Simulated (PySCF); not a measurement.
CH₆ClFSi₂, SMILES C[Si@@](F)([SiH3])Cl. Heavy atoms are numbered as in [CH3:1][Si@@:2]([F:3])([SiH3:4])[Cl:5]. Hydrogens are named by the atom that carries them.

Geometry optimised at PBE0-D3(BJ)/def2-SVP. The structure was generated by enumeration; whether it is a known compound was not checked.

Method: PBE/def2-TZVP (PySCF).

Atomic charges (e), one atom of each kind:

```
atom        Mulliken  meta-Löwdin    IAO
----------  --------  -----------  -----
C1 (CH3)       -0.46        -0.62  -0.76
Si2             0.56         0.97   1.09
F3             -0.28        -0.48  -0.51
Si4 (SiH3)     -0.03         0.13   0.21
Cl5            -0.22        -0.29  -0.31
H on C1         0.15         0.15   0.18
H on Si4        0.00        -0.05  -0.07
```

Computed Mayer and Wiberg (Löwdin basis) orders of the bonds:
```
bond     Mayer  Wiberg
-------  -----  ------
C1–Si2    0.99    1.25
Si2–F3    1.13    1.70
Si2–Si4   0.93    1.09
Si2–Cl5   1.16    1.80
```
